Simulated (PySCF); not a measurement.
Compound: [WBr(CO)5]-, C5BrO5W (charge -1 and singlet state).
Cartesian coordinates in Å at the PBE0-D3(BJ)/def2-SVP level; atoms count from 1:
```
atom  x, y, z in Å
W1     0.0100   -0.0057    0.1732
Br2    0.0088   -0.0311    2.9008
C3     0.0085    0.0023   -1.7992
O4     0.0077    0.0034   -2.9646
C5     2.0675    0.0015    0.2025
O6     3.2180    0.0046    0.1958
C7    -2.0471   -0.0141    0.2050
O8    -3.1975   -0.0185    0.2006
C9     0.0025    2.0506    0.2356
O10   -0.0010    3.2006    0.2596
C11    0.0176   -2.0631    0.2155
O12    0.0205   -3.2133    0.2259
```

Computed at PBE0/pcSseg-1 (def2-TZVP on W) (PySCF, non-relativistic but for the core potentials past Kr), with Q(79Br) = 0.313 b, Q(17O) = −0.0256 b: Br2, 79Br (I = 3/2): χzz = 254.1 MHz, η = 0.002; O4, 17O (I = 5/2): χzz = -0.607 MHz, η = 0.020; O6, 17O (I = 5/2): χzz = 0.932 MHz, η = 0.624; O10, 17O (I = 5/2): χzz = 0.942 MHz, η = 0.601; O12, 17O (I = 5/2): χzz = 0.948 MHz, η = 0.570.

**Question.** Where would the pure quadrupole (NQR) lines of 79Br at Br2 fall for the rigid, isolated species?

**Answer.** From ν = (|χ|/2)√(1 + η²/3): ν = 127.1 MHz (bromine bonded to W). For 81Br the ratio of quadrupole moments, 0.8354, gives 106.2 MHz.

**Question.** Where would the pure quadrupole (NQR) lines of 17O at O4 fall for the rigid, isolated species?

**Answer.** From the eigenvalues of H = χ/[4I(2I − 1)] × [3Iz² − I(I + 1) + η(Ix² − Iy²)], steps between neighbouring levels, labelled as for η = 0: ±1/2↔±3/2 0.091 MHz, ±3/2↔±5/2 0.182 MHz (oxygen bonded to C).

**Question.** Where would the pure quadrupole (NQR) lines of 17O at O6 fall for the rigid, isolated species?

**Answer.** From the eigenvalues of H = χ/[4I(2I − 1)] × [3Iz² − I(I + 1) + η(Ix² − Iy²)], steps between neighbouring levels, labelled as for η = 0: ±1/2↔±3/2 0.190 MHz, ±3/2↔±5/2 0.262 MHz (oxygen bonded to C).

**Question.** Find the zero-field quadrupole resonance frequencies of 17O at O10.

**Answer.** From the eigenvalues of H = χ/[4I(2I − 1)] × [3Iz² − I(I + 1) + η(Ix² − Iy²)], steps between neighbouring levels, labelled as for η = 0: ±1/2↔±3/2 0.189 MHz, ±3/2↔±5/2 0.266 MHz (oxygen bonded to C).

**Question.** Where would the pure quadrupole (NQR) lines of 17O at O12 fall for the rigid, isolated species?

**Answer.** From the eigenvalues of H = χ/[4I(2I − 1)] × [3Iz² − I(I + 1) + η(Ix² − Iy²)], steps between neighbouring levels, labelled as for η = 0: ±1/2↔±3/2 0.186 MHz, ±3/2↔±5/2 0.269 MHz (oxygen bonded to C).

In a crystal, neighbours and librations shift these lines. Atoms past krypton carry effective core potentials; spin–orbit coupling is left out. The calculation is non-relativistic apart from the core potentials, for bromine too. The pcSseg-1 basis has no diffuse functions, a weakness for an anion. A larger basis could move these couplings by a tenth or more.

Time and hardware: the PBE0/pcSseg-1 W:def2-TZVP NMR shielding run behind this (12 atoms in its input) needed 99 s of wall time on one thread of Arm Neoverse V1, with a peak memory of 1.4 GiB. The host was shared, so the time is rough.
